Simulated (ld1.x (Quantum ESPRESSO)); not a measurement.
neptunium: RRKJ pseudisation with LDA (PZ), scalar-relativistic reference atom.

```
Element                 : Np
Generator               : ld1.x (Quantum ESPRESSO) 7.5
Type                    : norm-conserving RRKJ (Kleinman–Bylander form)
Functional              : LDA (PZ)
Relativity              : scalar-relativistic
Frozen core             : [Xe] 4f14 5d10
Valence charge          : 15
Reference configuration : 5f4 6s2 6p6 6d1 7s2 7p0
Partial waves           : 6s (bound): rc 2.30 bohr; 6p (bound): rc 2.90 bohr; 6d (bound): rc 2.45 bohr; 5f (bound): rc 1.35 bohr
Local potential         : all-electron potential smoothed inside 1.95 bohr (lloc = -2)
Core correction         : Bessel-smoothed model core, default radius (core density twice the valence density)
rho0                    : 0.02
```

Occupied shells without a wave of their own: 7s. They enter only through the test configuration that unscreens the potential, and ld1.x also counts them in the model core charge.

All-electron outer shells of the reference configuration (LDA (PZ), scalar-relativistic, ld1.x):

| shell | level (eV) | outermost node (bohr) | outermost maximum (bohr) |
| --- | --- | --- | --- |
| 5p | -217.31 | 0.40 | 0.69 |
| 5d | -104.67 | 0.42 | 0.78 |
| 6s | -50.18 | 0.76 | 1.31 |
| 6p | -24.13 | 0.87 | 1.58 |
| 7s | -4.48 | 1.71 | 3.38 |
| 5f | -4.41 | 0.43 | 1.02 |
| 6d | -2.42 | 1.05 | 2.38 |
| 7p | -1.21 | 2.17 | 4.92 |

**Question.** Does the generator finish with these settings?

**Answer.** Yes, a potential is produced.

**Question.** Estimate the cutoffs (Ry, on a coarse ladder) from which the occupation-weighted sum of valence levels, in a spherical-Bessel basis at the reference potential, stays within 10 and 1 mRy of its value at 400 Ry.

**Answer.** 100 Ry and 110 Ry.

**Question.** Does the potential have ghost states?

**Answer.** No extra level below or beside the all-electron valence levels (s, p, d, f tested).

**Question.** Which valence shell sets the plane-wave cutoff?

**Answer.** 5f: its level needs 100 Ry to come within 1 mRy, against 25 Ry for 7s.

**Question.** Tests: 5f4 6s2 6p6 6d1 7s1 7p0; 5f4 6s2 6p6 6d1 7s0 7p0; 5f4 6s2 6p6 6d0 7s0 7p0; 5f5 6s2 6p6 6d1 7s0 7p0; 5f4 6s1 6p6 6d1 7s2 7p0; 5f4 6s2 6p6 6d2 7s0 7p0; 5f4 6s2 6p6 6d1 7s0 7p1. Which has the largest error in its energy relative to the reference configuration, and how large is it?

**Answer.** 5f4 6s2 6p6 6d1 7s0 7p1, with +375 meV (all-electron minus pseudo) on +11.29 eV.

ld1.x takes every shell without a wave as core, so the model core holds the 7s electrons as well and exchange and correlation see them twice. This cancels in the reference configuration, but the file is broken for other ones, and its errors say nothing about a proper core correction.

The run behind this needed 4.7 s (wall time) on one thread (processor not recorded).
